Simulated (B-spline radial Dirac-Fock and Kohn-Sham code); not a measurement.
# Ionisation of each subshell: Pa²⁶⁺

System: protactinium as Pa²⁶⁺ in the configuration 1s2 2s2 2p6 3s2 3p6 3d10 4s2 4p6 4d10 4f14 5s2 5p3; nuclear rms radius 5.6995 fm (A = 231).

Level of theory: relaxed Dirac-Fock hole states (ΔSCF) with Breit and QED corrections and a finite nucleus; a radial atomic solver. No correlation. Energies are counted from the vacuum level. Subshells whose hole state is unreliable or did not converge are left out.

All terms are in eV, carry their sign (relaxation lowers the binding energy) and add up to the binding energy; ⟨r⟩ is the mean radius of the orbital in the initial state.

```csv
subshell,−ε (Koopmans),relaxation,Breit,self-energy,vacuum polarisation,binding energy,⟨r⟩ (bohr)
1s,114100.2,-89.25,-461.96,-326.53,80.28,113302.8,0.014
2s,21960.1,-48.43,-57.13,-52.98,12.52,21814.0,0.057
2p1/2,21166.2,-54.43,-94.37,-4.37,1.39,21014.5,0.047
2p3/2,17534.7,-48.33,-50.94,-4.83,-0.38,17430.2,0.057
3s,6097.7,-22.69,-11.49,-12.48,2.93,6053.9,0.149
3p1/2,5738.3,-24.62,-19.27,-1.34,0.36,5693.4,0.140
3p3/2,4893.3,-21.18,-9.78,-1.28,-0.12,4861.0,0.158
3d3/2,4326.6,-24.58,-8.63,0.79,-0.13,4294.1,0.137
3d5/2,4155.3,-23.58,-5.77,0.36,-0.12,4126.2,0.142
4s,2061.7,-5.85,-2.88,-3.34,0.79,2050.4,0.324
4p3/2,1673.7,-4.76,-2.22,-0.29,-0.04,1666.4,0.356
4d3/2,1412.5,-5.06,-1.69,0.23,-0.04,1405.9,0.352
4d5/2,1370.3,-4.68,-1.00,0.12,-0.04,1364.7,0.362
4f5/2,1028.7,-5.40,-0.31,0.20,-0.03,1023.2,0.348
4f7/2,1017.8,-5.19,0.00,0.16,-0.03,1012.8,0.353
5s,901.9,-0.62,-0.88,-0.98,0.23,899.6,0.640
5p,792.4,-0.50,-0.89,-0.08,0.00,791.0,0.709
```

For the deepest level, K (1s), the Breit terms make up -0.408 % of the binding energy, QED -0.217 % and orbital relaxation -0.079 %.

Spin-orbit splittings: 2p 3584.2 eV, 3p 832.5 eV, 3d 167.9 eV, 4d 41.17 eV, 4f 10.41 eV.

Going to the tabulated ground configuration of the next ion removes an electron from O2,3 (5p), computed at 791.0 eV. NIST lists 790 ± 40 eV as the ionisation energy of this species (theoretical), -0.95 eV from the computed value, within the stated uncertainty.
